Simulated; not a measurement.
Species: Fm42+. Configuration: [Kr] 4d10 4f12. Calculated with a radial shooting solver on a logarithmic mesh with Libxc functionals: scalar-relativistic Kohn-Sham, r2SCAN, spin-polarised, spherical densities, finite nucleus; open shells are filled with parallel spins first (spin-orbit coupling, left out, can overturn this in heavy ions); meta-GGA in the generalised Kohn-Sham scheme; Fermi nuclear charge, rms radius 5.89 fm (estimated from 0.836 A^(1/3) + 0.57 fm).

Radial electron density D(r) = 4 pi r^2 rho(r):

r (bohr)   D(r) (e/bohr)  spin D(r)
0.0008358          27.93  -0.000109
0.00108            37.86  -0.000147
0.001395           50.51  -0.000193
0.001802           66.06  -0.000248
0.002309           83.65  -0.000307
0.002982           103.5  -0.000372
0.003852           122.9  -0.000436
0.004976           138.9  -0.000502
0.006428           147.8  -0.000588
0.008303           147.1  -0.000758
0.01073            138.3   -0.00113
0.01385            129.3   -0.00188
0.0179             132.4   -0.00305
0.02312            155.3   -0.00422
0.02963            186.3   -0.00384
0.03827            200.5    0.00263
0.04943            181.5     0.0310
0.06386            158.4      0.140
0.08249            171.9      0.508
0.1066             193.6       1.51
0.1376             162.9       3.51
0.1778             119.7       6.22
0.2297             127.4       8.02
0.2967             124.4       6.97
0.3832             68.02       3.75
0.4911             19.04       1.18
0.6344             2.241      0.169
0.8195           0.09647    0.00906
1.059           0.001186   0.000133

D(r) has 4 maxima, at r = 0.00719, 0.0374, 0.107, 0.261 bohr, and minima at 0.0151, 0.0670, 0.191 bohr, inside which lie 1.82, 10.80, 30.55 electrons.

Timing: the calculation behind this needed 0.2 s of wall time on one thread (processor not recorded).
